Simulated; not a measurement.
The numbers below are computed, except where a source is named.
Neutral radon, configuration [Rn] (the NIST ground configuration). Code: a radial shooting solver on a logarithmic mesh with Libxc functionals. Model: scalar-relativistic Kohn-Sham, PBE, spin-polarised, spherical densities, finite nucleus; Fermi nuclear charge, rms radius 5.6915 fm.

Normalised radial functions P(r) = r R(r), r in bohr:

| r | 5d |
|---|---|
| 0.00145 | 0.0000 |
| 0.001688 | 0.0001 |
| 0.001965 | 0.0001 |
| 0.002288 | 0.0001 |
| 0.002663 | 0.0002 |
| 0.003076 | 0.0003 |
| 0.003581 | 0.0005 |
| 0.004168 | 0.0007 |
| 0.004853 | 0.0011 |
| 0.005649 | 0.0016 |
| 0.006577 | 0.0024 |
| 0.007656 | 0.0035 |
| 0.008913 | 0.0053 |
| 0.01038 | 0.0078 |
| 0.01208 | 0.0114 |
| 0.01406 | 0.0166 |
| 0.01637 | 0.0241 |
| 0.01906 | 0.0345 |
| 0.02219 | 0.0490 |
| 0.02583 | 0.0685 |
| 0.03007 | 0.0944 |
| 0.03501 | 0.1277 |
| 0.04075 | 0.1688 |
| 0.04744 | 0.2174 |
| 0.05523 | 0.2713 |
| 0.0643 | 0.3257 |
| 0.07426 | 0.3706 |
| 0.08645 | 0.4006 |
| 0.1006 | 0.3992 |
| 0.1172 | 0.3529 |
| 0.1364 | 0.2518 |
| 0.1588 | 0.0951 |
| 0.1848 | -0.1033 |
| 0.2152 | -0.3129 |
| 0.2505 | -0.4890 |
| 0.2916 | -0.5819 |
| 0.3395 | -0.5516 |
| 0.3953 | -0.3828 |
| 0.4601 | -0.0940 |
| 0.5357 | 0.2646 |
| 0.6236 | 0.6235 |
| 0.726 | 0.9118 |
| 0.8452 | 1.0772 |
| 0.9839 | 1.1006 |
| 1.145 | 0.9996 |
| 1.333 | 0.8177 |
| 1.552 | 0.6062 |
| 1.793 | 0.4173 |
| 2.087 | 0.2551 |
| 2.43 | 0.1400 |
| 2.829 | 0.0683 |
| 3.293 | 0.0292 |
| 3.834 | 0.0108 |
| 4.463 | 0.0033 |
| 5.195 | 0.0009 |
| 6.048 | 0.0002 |
| 7.041 | 0.0000 |
| 8.197 | 0.0000 |

5d: eigenvalue -46.277 eV, 2 radial nodes at r = 0.171, 0.480 bohr, <r> = 1.08 bohr, 90 % of the charge inside 1.59 bohr.

Timing: the run behind this took 0.33 s of wall time on one thread (processor not recorded).
